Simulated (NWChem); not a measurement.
Species: CH$_{2}$ClNO$_{2}$Si; SMILES O1[Si@@](Cl)(O)N=C1

```xyz
8

O      1.8945     0.2518     0.0319
Si     0.2874    -0.0258    -0.0517
Cl    -0.6185     1.7955    -0.0138
N     -0.3621    -1.2679    -1.1406
C     -0.7252    -1.8256    -0.0395
O     -0.3738    -1.1340     1.1121
H      2.4782    -0.5146    -0.0769
H     -1.2676    -2.7611     0.1040
```
Atoms are numbered in this order, from 1.

Program: NWChem. All runs use the structure optimised with B3LYP/6-31G* (spherical d). Vertical excitations in the gas phase.

Task: What does the run give for Hartree-Fock/def2-SVP, CIS? Quantities: lowest excitation, singlet (eV); oscillator strength of that lowest state; orbital gap (eV).

Result: 
```yaml
lowest excitation, singlet (eV): 6.55
oscillator_strength_of_that_lowest_state: 0.002
orbital gap (eV): 15.21
```
